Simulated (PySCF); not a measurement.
Field gradients from PBE0/pcSseg-1 densities (PySCF, non-relativistic) at GFN2-xTB geometries, isolated species, one conformer each; χzz is the principal value of largest magnitude, with Q(14N) = 0.02044 b, Q(35Cl) = −0.0817 b. GFN2-xTB bond lengths can be off by several hundredths of an ångström, more for odd bonds, and the gradients follow them. With a basis this small, the couplings can be 20 % off.

Question: Rank these 14N sites by the size of the quadrupole coupling, smallest first.
A. N3 (nitrogen bridging silicon atoms) in `[CH3:1][SiH2:2][N:3]([SiH3:4])[CH2:5][CH2:6][CH2:7][C:8]#[N:9]`
B. N6 (silicon-bound nitrogen) in `[CH:1]#[C:2][CH2:3][C@@H:4]([CH2:5][NH:6][SiH3:7])[NH:8][SiH3:9]`
C. N5 (C=N nitrogen) in `[CH2:1]=[CH:2][CH2:3]/[CH:4]=[N:5]\[SiH2:6][N:7]([CH3:8])[SiH3:9]`

Answer: A (4.049 MHz), C (4.512 MHz), B (4.907 MHz).

Q: These 35Cl couplings (χzz in MHz, η) are listed in rising order: (-83.66, 0.01); (-77.67, 0.02); (-70.90, 0.01); (-39.64, 0.06). Assign them to: the chlorine of a CCl3 group of `C=CC(=C)C(Cl)(Cl)Cl`; the alkyl chlorine of `C=C1C[C@@H]1C1(Cl)C[SiH2]C1`; the silicon-bound chlorine of `C=C[C@@H]1C=CCC[Si@@H]1Cl`; the alkyl chlorine of `ClC[SiH2]C1=C[C@H]1C1CC1`.

A: -83.66 MHz, η 0.01: the chlorine of a CCl3 group of `C=CC(=C)C(Cl)(Cl)Cl`; -77.67 MHz, η 0.02: the alkyl chlorine of `ClC[SiH2]C1=C[C@H]1C1CC1`; -70.90 MHz, η 0.01: the alkyl chlorine of `C=C1C[C@@H]1C1(Cl)C[SiH2]C1`; -39.64 MHz, η 0.06: the silicon-bound chlorine of `C=C[C@@H]1C=CCC[Si@@H]1Cl`.

All sites together:

```tsv
nucleus	site	Vzz (au)	η	χzz (MHz)
14N	N5 (C=N nitrogen) in [CH2:1]=[CH:2][CH2:3]/[CH:4]=[N:5]\[SiH2:6][N:7]([CH3:8])[SiH3:9]	-0.939	0.66	-4.512
14N	N6 (silicon-bound nitrogen) in [CH:1]#[C:2][CH2:3][C@@H:4]([CH2:5][NH:6][SiH3:7])[NH:8][SiH3:9]	-1.022	0.37	-4.907
14N	N3 (nitrogen bridging silicon atoms) in [CH3:1][SiH2:2][N:3]([SiH3:4])[CH2:5][CH2:6][CH2:7][C:8]#[N:9]	-0.843	0.59	-4.049
35Cl	the chlorine of a CCl3 group of C=CC(=C)C(Cl)(Cl)Cl	4.358	0.01	-83.66
35Cl	the alkyl chlorine of C=C1C[C@@H]1C1(Cl)C[SiH2]C1	3.693	0.01	-70.90
35Cl	the silicon-bound chlorine of C=C[C@@H]1C=CCC[Si@@H]1Cl	2.065	0.06	-39.64
35Cl	the alkyl chlorine of ClC[SiH2]C1=C[C@H]1C1CC1	4.046	0.02	-77.67
```

Time and hardware: 7 timed runs behind this (PBE0/pcSseg-1 NMR shielding; inputs of 13 to 23 atoms) took 75 s to 2.4 min of wall time each (median 1.8 min), on one thread of Arm Neoverse N1 or Intel Xeon at 2.5 GHz. The hosts were shared, so the times are rough.
